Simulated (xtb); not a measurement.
Cl₃Tm (SMILES [Cl][Tm]([Cl])[Cl]), triplet, geometry from GFN2-xTB (such geometries of metal compounds can be far from the true shape) (GFN-xTB holds the 4f electrons in the core, so unpaired electrons go into valence orbitals and the state isn't the physical one).

Input for xtb:
```
$ xtb mol.xyz --gfn 0 --uhf 2 --etemp 3000 --json

# file mol.xyz
4

Tm    -0.12019061    -0.35763648    -0.23406582
Cl     2.18662050     0.16168225    -0.23036563
Cl    -0.61488192    -0.40734893     2.07762022
Cl    -1.08390610     1.69725002    -0.89722273
```

Q: What does this run give for the total energy (a free energy at this electronic temperature), partial charges in atom order?

A: 
total energy (a free energy at this electronic temperature): -14.0173 Eh
partial charges in atom order: Tm1 1.37, Cl2 -0.46, Cl3 -0.46, Cl4 -0.46
